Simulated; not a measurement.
Computed with an electronic-structure code on PBE0-D4/def2-TZVP structures; ΔE is electronic, products minus reactants. CBS: MP2 limit from def2 TZ/QZ plus the TZ coupled-cluster correction, frozen cores. This one scheme is used for every species. DFT in def2-TZVPP. B3LYP here is the variant with VWN-RPA as its local correlation; programs differ in this. Triplets are unrestricted, without spin–orbit coupling. Each species was taken in one conformer, which may not be the lowest.

Consider the formal loss of a carbene: `C[SiH](F)O[SiH2]O` → `[CH2]` (triplet) + `O[SiH2]O[SiH2]F`.

`C[SiH](F)O[SiH2]O`:

Z-matrix (Å, degrees):
```
C
Si 1 1.845
H 1 1.093 2 110.5
H 1 1.093 2 111.0 3 -120.0
H 1 1.093 2 110.4 3 119.7
F 2 1.604 1 108.2 3 -179.7
O 2 1.626 1 112.0 3 -61.3
H 2 1.479 1 113.7 3 61.5
Si 7 1.637 2 140.5 1 -73.7
O 9 1.639 7 111.5 2 4.8
H 9 1.477 7 109.0 2 121.1
H 9 1.483 7 107.3 2 -117.2
H 10 0.959 9 118.0 7 -69.5
```

`[CH2]` (triplet):

Z-matrix (Å, degrees):
```
C
H 1 1.079
H 1 1.079 2 134.9
```

`O[SiH2]O[SiH2]F`:

Z-matrix (Å, degrees):
```
Si
O 1 1.636
O 1 1.635 2 111.3
H 1 1.482 2 106.5 3 -121.1
H 1 1.478 2 109.7 3 116.4
Si 2 1.618 1 148.5 3 -105.6
H 3 0.958 1 118.5 2 -72.4
F 6 1.593 2 109.0 1 -99.2
H 6 1.477 2 109.1 1 143.7
H 6 1.480 2 110.7 1 18.6
```

```tsv
level	ΔE (kcal/mol)	difference from CCSD(T)/CBS
PBE-D4	119.8	2.1
B3LYP-D4	116.3	-1.4
ωB97X-V	120.4	2.7
ωB97M-V	119.2	1.5
B2PLYP	115.0	-2.7
PBE0	116.0	-1.7
B3LYP	113.1	-4.6
HF/def2-TZVPP	81.0	-36.7
CCSD/def2-TZVPP	112.0	-5.7
CCSD(T)/def2-TZVPP	114.7	-3.0
HF/def2-QZVPP	80.8	-36.9
MP2/def2-QZVPP	119.5	1.8
SCS-MP2/def2-QZVPP	119.2	1.5
HF/CBS(def2)	80.8	-36.9
MP2/CBS(def2)	120.9	3.2
CCSD/CBS(def2)	114.9	-2.8
CCSD(T)/CBS	117.7	0
```

Largest T1 diagnostic among the species: 0.012.

In def2-TZVPP, CCSD(T) changes the Hartree–Fock value by +33.8 kcal/mol (the triples alone add +2.8 kcal/mol) and MP2 changes it by +36.9 kcal/mol. From PBE to PBE0 (25 % exact exchange), in def2-TZVPP and without D4, ΔE moves by −1.7 kcal/mol. The D4 term adds +3.2 kcal/mol with B3LYP and +1.8 kcal/mol with PBE0; it sums over pairs of atoms, weighted by their polarisabilities, and B3LYP, whose exchange is more repulsive, gets the larger term.

CCSD(T)/CBS has its own doubt, a few kJ/mol and more with outer-core shells, so smaller differences from it don't rank the levels.

Wall-clock times of runs on species here (3 to 13 atoms): PBE-D4/def2-TZVPP single point (3 runs), 0.5 to 4.3 s each on 2 to 4 threads, plus one NVIDIA H100 GPU for one of the runs; B3LYP-D4/def2-TZVPP single point (3 runs), 0.66 to 4.5 s each on 2 to 4 threads, plus one NVIDIA H100 GPU for one of the runs; CCSD(T)/def2-TZVPP single point (3 runs), 1 s to 2.5 min each on 2 to 4 threads, plus one NVIDIA H100 GPU for one of the runs; PBE0-D4/def2-TZVP vibrational analysis (2 runs), 1.9 s to 2 min each on 2 to 4 threads. They ran on AMD EPYC 7R13 or Arm Neoverse V1. The hosts and some GPUs were shared, and the program was a development build.
